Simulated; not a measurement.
`C[Se][Zr]([F])([F])[F]`. The species carries charge 0 and has multiplicity 1. Zr: def2 effective core potential. The structure was optimised at the PBE0-D4/def2-TZVP level. It is one conformer, not always the lowest.

```xyz
9

C     0.369    0.564   -1.434
Se   -1.287    1.054   -0.475
Zr   -0.452   -0.481    1.375
F    -0.209   -2.218    0.650
F    -1.699   -0.496    2.797
F     1.246    0.143    1.951
H     0.087    0.084   -2.368
H     0.932    1.475   -1.618
H     1.012   -0.126   -0.878
```

Question: What is the dipole moment at PBE/def2-TZVPP? (An estimate is asked.)

Answer: the program gave: 1.58 D, with components (0.75, 0.28, -1.35) D in this frame, pointing from negative to positive charge.

Question: And with r2SCAN, B3LYP, ωB97M-V? (An estimate is asked.)

Answer: the program gave: r2SCAN 1.61 D, B3LYP 1.61 D, ωB97M-V 1.44 D.

Question: Give the Mulliken charges with PBE, B3LYP, ωB97M-V in def2-TZVPP. (An estimate is asked.)

Answer: The calculation gave: 
```tsv
atom	PBE	B3LYP	ωB97M-V
C1	-0.30	-0.31	-0.36
Se2	-0.17	-0.18	-0.16
Zr3	1.07	1.24	1.18
F4	-0.33	-0.38	-0.37
F5	-0.33	-0.38	-0.37
F6	-0.33	-0.38	-0.37
H7	0.14	0.14	0.16
H8	0.14	0.14	0.16
H9	0.12	0.11	0.13
```

B3LYP here is the variant with VWN-RPA as its local correlation; programs differ in this.

Wall times of runs on this molecule (9 atoms): PBE0-D4/def2-TZVPP single point, 6.5 s; B97M-V/def2-TZVPP single point, 20 s; wB97M-V/def2-TZVPP single point, 24 s; PBE0-D4/def2-TZVP vibrational analysis, 4.4 min; PBE0-D4/def2-TZVP relaxation, 4.7 min. They ran on 4 threads of Arm Neoverse V1. The hosts were shared, and the program was a development build.
